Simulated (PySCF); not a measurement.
Species: CH6F2Ge2.
SMILES with atom numbers: `[CH3:1][Ge:2]([F:3])([F:4])[GeH3:5]` (hydrogens: H6, H7, H8 on C1; H9, H10, H11 on Ge5)

Jobs on this species (11 atoms, 94 electrons) with PySCF (density fitting). Hardware of each: Arm Neoverse V2, one thread, no GPU, shared host. Times come from a shared host and carry two figures at best. Peak memory is the resident size of the whole Python process, interpreter and libraries included.

Problem. Rank these jobs by wall time, shortest first.
A. delta-SCF UKS SCAN, pcX-1 on the ionised atom, pcseg-1 elsewhere, spin-free X2C; ΔSCF core ionisation, 2 holes; 136 basis functions
B. PBE0-D3(BJ)/def2-SVP, grid level 1; geometry optimisation from a GFN2-xTB start shaken at random; 136 basis functions
C. delta-SCF UKS B3LYP, pcX-2 on the ionised atom, pcseg-1 elsewhere, spin-free X2C; ΔSCF core ionisation, 2 holes; 157 basis functions

Solution. A (11 s), C (24 s), B (2.7 min).

All jobs:

| level and settings | work | basis functions | SCF cycles | wall time | peak memory |
| --- | --- | --- | --- | --- | --- |
| delta-SCF UKS PBE, pcX-2 on the ionised atom, pcseg-1 elsewhere, spin-free X2C | ΔSCF core ionisation, 2 holes | 157 | 33 | 9.2 s | 0.47 GiB |
| delta-SCF UKS SCAN, pcX-1 on the ionised atom, pcseg-1 elsewhere, spin-free X2C | ΔSCF core ionisation, 2 holes | 136 | 34 | 11 s | 0.40 GiB |
| delta-SCF UKS SCAN, def2-TZVP on the ionised atom, pcseg-1 elsewhere, spin-free X2C | ΔSCF core ionisation, 2 holes | 143 | 34 | 13 s | 0.42 GiB |
| delta-SCF UKS SCAN, pcX-2 on the ionised atom, pcseg-1 elsewhere, non-relativistic | ΔSCF core ionisation, 2 holes | 157 | 34 | 13 s | 0.47 GiB |
| delta-SCF UKS SCAN, pcX-2 on the ionised atom, pcseg-1 elsewhere, spin-free X2C | ΔSCF core ionisation, 2 holes | 157 | 35 | 14 s | 0.47 GiB |
| delta-SCF UKS HF, pcX-2 on the ionised atom, pcseg-1 elsewhere, spin-free X2C | ΔSCF core ionisation, 2 holes | 157 | 29 | 16 s | 0.58 GiB |
| delta-SCF UKS PBE0, pcX-2 on the ionised atom, pcseg-1 elsewhere, spin-free X2C | ΔSCF core ionisation, 2 holes | 157 | 30 | 23 s | 0.63 GiB |
| delta-SCF UKS B3LYP, pcX-2 on the ionised atom, pcseg-1 elsewhere, spin-free X2C | ΔSCF core ionisation, 2 holes | 157 | 31 | 24 s | 0.68 GiB |
| PBE0-D3(BJ)/def2-SVP, grid level 1 | geometry optimisation from a GFN2-xTB start shaken at random | 136 | 106 | 2.7 min | 0.53 GiB |

Problem. What do all jobs in the table cost together?

Solution. About 4.8 min; the longest takes about 57 % of that, and about 18 times as long as the shortest.
